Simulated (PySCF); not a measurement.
Members of the series SiXY, Y = chloro; each row names its spin state. Gas-phase values, no solvent. One relaxed conformer stands for each flexible species; it need not be the lowest. Strings in code marks are SMILES.

Level of theory: PBE0-D3(BJ)/def2-TZVP (PySCF). 

```tsv
species	dipole moment (D)
X = chloro, multiplicity 1 (`Cl[Si]Cl` (lower singlet))	0.87
X = silyl, multiplicity 1 (`[SiH3][Si]Cl` (lower singlet))	0.83
X = mercapto, multiplicity 3 (`S[Si]Cl` (excited triplet; H–S–Si–Cl torsion 90°))	–
X = vinyl, multiplicity 1 (`Cl[Si]C=C` (lower singlet; C–C–Si–Cl torsion 179°))	–
X = vinyl, multiplicity 3 (`C=C[Si]Cl` (excited triplet; C–C–Si–Cl torsion 0°))	–
X = H, multiplicity 3 (`[SiH]Cl` (excited triplet))	0.94
```
